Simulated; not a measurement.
Reactions of C$_{3}$H$_{6}$GeO (`C#C[O][GeH2][CH3]`).

Calculated with an electronic-structure code (gas phase, PBE0-D4/def2-TZVP geometries, no zero-point term in ΔE). CBS: MP2 limit from def2 TZ/QZ plus the TZ coupled-cluster correction, frozen cores. This one scheme is used for every species, atoms too. Functionals use def2-TZVPP. No spin–orbit coupling; open shells (•) take unrestricted orbitals. Spin–orbit coupling would lower the free atoms: a little for C, O; clearly for Ge. For Ge, Se outer-core shells are correlated without core-valence functions, so the limit isn't a true one: a few kJ/mol of doubt a bond, and 10 to 20 or more in all where bonds break to atoms. Scalar relativity is left out up to krypton. Each species was taken in one conformer, which may not be the lowest.

```
                                                     reaction  CCSD(T)/CBS(def2) (kJ/mol)
      `C#C[O][GeH2][CH3]` + SiH₄ → `C#C[O][GeH2][SiH3]` + CH₄                         -21
  `C#C[O][GeH2][CH3]` + `O=CO` → `[CH3][GeH2][O]C=O` + `C#CO`                           ?
        `C#C[O][GeH2][CH3]` + H–F → `[CH3][GeH2][F]` + `C#CO`                           ?
`C#C[O][GeH2][CH3]` + `N=CO` → `[CH3][GeH2]/[N]=C\O` + `C#CO`                          52
                     `C#C[O][GeH2][CH3]` → `C#COC` + `[GeH2]`                         294
                  `C#C[O][GeH2][CH3]` → `C#CO` + `[CH3][GeH]`                         216
                 `C#C[O][GeH2][CH3]` → 3 C• + Ge• + 6 H• + O•                        4169
 `C#C[O][GeH2][CH3]` + `C[SeH]` → `[CH3][GeH2][Se]C` + `C#CO`                         -11
            `C#C[O][GeH2][CH3]` + H₂ → `[CH3][GeH3]` + `C#CO`                          33
             `C#C[O][GeH2][CH3]` → `[CH3][GeH2]`• + `C#C[O]`•                           ?
```

Problem. Fill in the missing values. (An estimate is asked.)

Solution. The program gave: `C#C[O][GeH2][CH3]` + `O=CO` → `[CH3][GeH2][O]C=O` + `C#CO`: +7.2 kJ/mol; `C#C[O][GeH2][CH3]` + H–F → `[CH3][GeH2][F]` + `C#CO`: -7.6 kJ/mol; `C#C[O][GeH2][CH3]` → `[CH3][GeH2]`• + `C#C[O]`•: +293.3 kJ/mol.

Largest T1 diagnostic: 0.023, for `C#C[O]`•.

Wall-clock times of runs on species here (2 to 12 atoms): PBE0-D4/def2-TZVPP single point (20 runs), 0.05 to 8.5 s each on 2 to 4 threads; PBE0-D4/def2-TZVP relaxation (20 runs), 0.15 to 60 s each on 2 to 4 threads; CCSD(T)/def2-TZVPP single point (20 runs), 0.1 s to 6.6 min each on 2 to 4 threads, plus one NVIDIA H100 GPU for one of the runs; PBE0-D4/def2-TZVP vibrational analysis (17 runs), 0.15 s to 7.1 min each on 2 to 4 threads. They ran on various AMD EPYC and Arm Neoverse processors (where recorded). Some hosts and some GPUs were shared, and the program was a development build.
